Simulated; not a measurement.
## B23P23H52 rod of 10 cages (charge 0, multiplicity 1)

Calculation: PBE-D3(BJ)/def2-SVP.

```yaml
HOMO: -3.86 eV
dipole_moment: 60.06 D
LUMO: -3.49 eV
HOMO–LUMO gap: 0.38 eV
vertical ionisation energy (Delta-SCF): 5.44 eV
vertical electron affinity (Delta-SCF): 1.91 eV
total_energy: -8447.5136 Ha
```

```xyz
98

B      1.6868    -0.5686    -0.6412
P      0.5306    -1.7097     0.4420
P      0.5680     0.5749    -1.7982
P      2.8168     0.5772     0.4577
B     -0.6063    -2.8642    -0.6431
B     -0.5827    -0.5761    -2.9033
B     -0.5936    -0.5961     1.6244
B     -0.5732     1.6907    -0.6358
B      1.7141     1.7251    -2.8927
B      1.6900     1.6900     1.6396
B      3.9800     1.7201    -0.6190
P     -1.7282    -1.7221    -1.8000
P     -1.7103     0.5314     0.4480
P      0.5391     0.5364     2.7066
P      0.5759     2.8196     0.4614
P      2.8609     2.8657    -1.7745
B     -2.8667    -0.6027    -0.6372
B      1.7177     3.9841    -0.6160
P     -1.7611    -3.9976     0.4500
P     -1.7395    -1.7461     2.6964
P      2.8211     2.8190     2.7319
P      5.1012     2.8597     0.4962
B     -2.8917    -2.8778    -2.8883
B     -2.8806    -2.8823     1.6343
B      4.0012     4.0027    -2.8975
B      3.9833     3.9831     1.6839
P     -3.9991    -1.7580     0.4575
P      2.8601     5.1035     0.4983
B     -2.9085    -5.1691    -0.6094
B      6.2830     3.9934    -0.5909
P     -4.0300    -4.0167    -1.7658
P      5.0980     5.0980    -1.7132
B     -5.1774    -2.8989    -0.6008
B      3.9954     6.2836    -0.5895
P     -4.0177    -4.0258     2.7230
P      5.1181     5.1170     2.7779
P     -4.0599    -6.2857     0.5106
P      7.3446     5.1225     0.5719
B     -5.1888    -5.1746    -2.8672
B     -5.1807    -5.1807     1.6953
B      6.2976     6.2937     1.7467
P     -6.2892    -4.0540     0.5199
P      5.1287     7.3429     0.5716
B     -5.1939    -7.4849    -0.5478
P     -6.2713    -6.2573    -1.6439
B     -7.4931    -5.1818    -0.5394
H      2.4325    -1.2691    -1.3092
H      1.3453    -2.4537     1.3733
H      3.6326    -0.1687     1.3849
H      0.1407    -3.5629    -1.3130
H      0.1753    -1.2818    -3.5600
H     -1.2884     0.1804    -3.5613
H     -1.2759     2.4372    -1.3008
H      2.4785     1.0290    -3.5501
H      1.0154     2.4943    -3.5418
H      4.7273     1.0223    -1.2870
H     -2.4526     1.3424     1.3834
H     -0.2087     1.3414     3.6299
H      1.3462    -0.2100     3.6292
H     -0.1673     3.6357     1.3906
H     -3.5662     0.1467    -1.3038
H      1.0188     4.7326    -1.2815
H     -0.9400    -4.7380     1.3788
H     -2.4766    -0.9360     3.6249
H     -0.9258    -2.4886     3.6174
H      2.0685     3.6193     3.6537
H      3.6236     2.0651     3.6506
H      5.9350     2.1201     1.4091
H     -2.1424    -3.5887    -3.5507
H     -3.6014    -2.1219    -3.5444
H      4.7706     3.3005    -3.5388
H      3.3021     4.7718    -3.5427
H     -4.7352    -0.9379     1.3908
H      2.1235     5.9390     1.4120
H     -2.1608    -5.8576    -1.2904
H      7.0032     3.2836    -1.2716
H      5.9847     5.9843    -2.4140
H     -5.8689    -2.1473    -1.2747
H      3.2869     7.0056    -1.2699
H     -4.7086    -3.1819     3.6580
H     -3.1670    -4.7267     3.6442
H      4.3500     5.9054     3.6923
H      5.9049     4.3490     3.6939
H     -3.2188    -7.0436     1.3981
H      8.2724     4.4029     1.3895
H      8.2429     5.9572    -0.1614
H     -4.4409    -5.8914    -3.5265
H     -5.9054    -4.4289    -3.5290
H     -5.8460    -5.8490     2.4727
H      6.9846     6.9781     2.4825
H     -7.0431    -3.2152     1.4130
H      4.4136     8.2746     1.3885
H      5.9655     8.2372    -0.1644
H     -4.4395    -8.1551    -1.2469
H     -5.8901    -8.1209     0.2390
H     -7.1195    -7.1005    -2.4316
H     -8.1645    -4.4233    -1.2327
H     -8.1272    -5.8807     0.2465
```
Charge 0, spin multiplicity 1.
